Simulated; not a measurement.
Reaction (ligand exchange at the Si–N bond): `CC(C)=N[SiH3]` + `B[SiH](O)[SiH3]` → `B[SiH]([SiH3])O[SiH3]` + `CC(C)=N`

Isolated molecules relaxed with PBE0-D4/def2-TZVP; ΔE leaves out vibrations. CBS: MP2 limit from def2 TZ/QZ plus the TZ coupled-cluster correction, frozen cores. DFT in def2-TZVPP. B3LYP here is the variant with VWN-RPA as its local correlation; programs differ in this. Each species was taken in one conformer, which may not be the lowest.

```tsv
level	ΔE (kJ/mol)
r2SCAN	-71.6
B3LYP	-76.8
```

Task: What does CCSD(T)/CBS give? (Best estimate.)

Result: The calculation gave: -78.0 kJ/mol. The listed levels differ from it by 6.4, 1.2 kJ/mol.

Largest T1 diagnostic among the species: 0.014.

In def2-TZVPP, CCSD(T) changes the Hartree–Fock value by +13.1 kJ/mol (the triples alone add +3.0 kJ/mol) and MP2 changes it by +15.7 kJ/mol. From PBE to PBE0 (25 % exact exchange), in def2-TZVPP and without D4, ΔE moves by −5.4 kJ/mol.

CCSD(T)/CBS has its own doubt, a few kJ/mol and more with outer-core shells, so smaller differences from it don't rank the levels.

Wall times of runs on species here (11 to 14 atoms): PBE0-D4/def2-TZVPP single point (4 runs), 3.6 to 7 s each; CCSD(T)/def2-TZVPP single point (4 runs), 2.8 to 11 min each. They ran on 2 to 4 threads of various Arm Neoverse and Intel Xeon processors. The hosts were shared, so the times are rough. The program was a development build.
